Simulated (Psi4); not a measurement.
CH, charge +1, singlet, at a GFN2-xTB geometry (a state made from the parent by changing its charge); Psi4 with PBE0/def2-TZVP.

Psi4 was given this input:
```
memory 2 GB

molecule mol {
1 1
  C    -0.000000   -0.000000   -0.171477
  H     0.000000    0.000000    1.028862
}

set basis def2-tzvp
set reference rks

energy('pbe0')
print_variables()
```

Output, abridged:

```
   => Loading Basis Set <=

    Name: DEF2-TZVP
    Role: ORBITAL
    Keyword: BASIS

         ---------------------------------------------------------
                                   SCF
               by Justin Turney, Rob Parrish, Andy Simmonett
                          and Daniel G. A. Smith
                              RKS Reference
         ---------------------------------------------------------

  ==> Geometry <==

    Molecular point group: c2v
    Full point group: C_inf_v

    Geometry (in Angstrom), charge = 1, multiplicity = 1:

       Center              X                  Y                   Z               Mass
    ------------   -----------------  -----------------  -----------------  -----------------
         C            0.000000000000     0.000000000000    -0.093000304691    12.000000000000
         H            0.000000000000     0.000000000000     1.107338695309     1.007825032230

  Running in c2v symmetry.

  Rotational constants: A = ************  B =     12.58424  C =     12.58424 [cm^-1]
  Rotational constants: A = ************  B = 377265.99785  C = 377265.99785 [MHz]
  Nuclear repulsion =    2.645138801638537

  Charge       = 1
  Multiplicity = 1
  Electrons    = 6
  Nalpha       = 3
  Nbeta        = 3

  ==> Algorithm <==

  SCF Algorithm Type is DF.
  DIIS enabled.
  MOM disabled.
  Fractional occupation disabled.
  Guess Type is SAD.
  Energy threshold   = 1.00e-06
  Density threshold  = 1.00e-06
  Integral threshold = 1.00e-12

  ==> Primary Basis <==

  Basis Set: DEF2-TZVP
    Blend: DEF2-TZVP
    Number of shells: 15
    Number of basis functions: 37
    Number of Cartesian functions: 42
    Spherical Harmonics?: true
    Max angular momentum: 3

  ==> DFT Potential <==

   => LibXC <=

    Version 7.1.2
    S. Lehtola, C. Steigemann, M. J. T. Oliveira, and M. A. L. Marques,  SoftwareX 7, 1–5 (2018) (10.1016/j.softx.2017.11.002)

   => Composite Functional: PBE0 <=

    PBE0 Hyb-GGA Exchange-Correlation Functional

    C. Adamo and V. Barone,  J. Chem. Phys. 110, 6158 (1999) (10.1063/1.478522)
    M. Ernzerhof and G. E. Scuseria,  J. Chem. Phys. 110, 5029 (1999) (10.1063/1.478401)

    Deriv               =              1
    GGA                 =           TRUE
    Meta                =          FALSE

    Exchange Hybrid     =           TRUE
    MP2 Hybrid          =          FALSE

   => Exchange Functionals <=

    0.7500   Perdew, Burke & Ernzerhof

   => Exact (HF) Exchange <=

    0.2500               HF
[...]
   @DF-RKS iter   2:   -38.03021336390051   -1.20684e-02   3.08249e-03 ADIIS/DIIS
   @DF-RKS iter   3:   -38.03272316221586   -2.50980e-03   3.27914e-04 ADIIS/DIIS
   @DF-RKS iter   4:   -38.03275454876666   -3.13866e-05   4.37946e-05 DIIS
   @DF-RKS iter   5:   -38.03275515214695   -6.03380e-07   2.24350e-06 DIIS
   @DF-RKS iter   6:   -38.03275515377922   -1.63227e-09   4.36368e-08 DIIS
  Energy and wave function converged.

  ==> Post-Iterations <==

   Electrons on quadrature grid:
      Ntotal   =    6.0000000464 ; deviation = 4.641e-08

    Orbital Energies [Eh]
    ---------------------

    Doubly Occupied:

[...]
    Virtual:

[...]
      18A1    20.853742

    Final Occupation by Irrep:
             A1    A2    B1    B2
    DOCC [     3,    0,    0,    0 ]
    NA   [     3,    0,    0,    0 ]
    NB   [     3,    0,    0,    0 ]

  @DF-RKS Final Energy:   -38.03275515377922

   => Energetics <=

    Nuclear Repulsion Energy =              2.6451388016385371
    One-Electron Energy =                 -53.2812344554188471
    Two-Electron Energy =                  16.5442926816163229
    DFT Exchange-Correlation Energy =      -3.9409521816152342
    Empirical Dispersion Energy =           0.0000000000000000
    VV10 Nonlocal Energy =                  0.0000000000000000
    Total Energy =                        -38.0327551537792203

Computation Completed

Properties will be evaluated at   0.000000,   0.000000,   0.000000 [a0]

Properties computed using the SCF density matrix

 Multipole Moments:

 ------------------------------------------------------------------------------------
     Multipole            Electronic (a.u.)      Nuclear  (a.u.)        Total (a.u.)
 ------------------------------------------------------------------------------------

 L = 1.  Multiply by 2.5417464519 to convert [e a0] to [Debye]
 Dipole X            :          0.0000000            0.0000000            0.0000000
 Dipole Y            :          0.0000000            0.0000000            0.0000000
 Dipole Z            :         -0.3231898            1.0380962            0.7149064
 Magnitude           :                                                    0.7149064

 ------------------------------------------------------------------------------------

  Variable Map:
  ----------------------------------------------------------------------------
[...]
  Array Variable Map:
  ----------------------------------------------------------------------------
[...]
[...]
```
